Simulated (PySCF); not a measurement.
**Radial density of Fr (francium, neutral)**

UHF, [Rn] 7p1, 2P determinant (an excited configuration). Calculation: PySCF 2.14, in aug-cc-pVDZ-X2C; scalar relativity by spin-free X2C-1e.

```tsv
r (bohr)	4πr²ρ (e/bohr)	4πr²(ρα − ρβ)
0.0183	108.1	0.0003
0.0308	140.5	0.0004
0.0518	163.7	0.0001
0.0871	132.7	0.0004
0.146	151.1	0.0005
0.246	95.51	0.0012
0.414	85.91	0.0000
0.697	33.16	0.0040
1.17	14.76	0.0024
1.97	5.646	0.0111
3.32	1.032	0.0061
5.58	0.1273	0.1105
9.38	0.1155	0.1155
15.8	0.01129	0.0113
26.5	1.315e-05	0.0000
```

Densities and radii are taken from the X2C orbitals without a picture-change correction, which distorts them close to the nucleus.

Spin-orbit coupling, absent here, splits the open shell strongly.
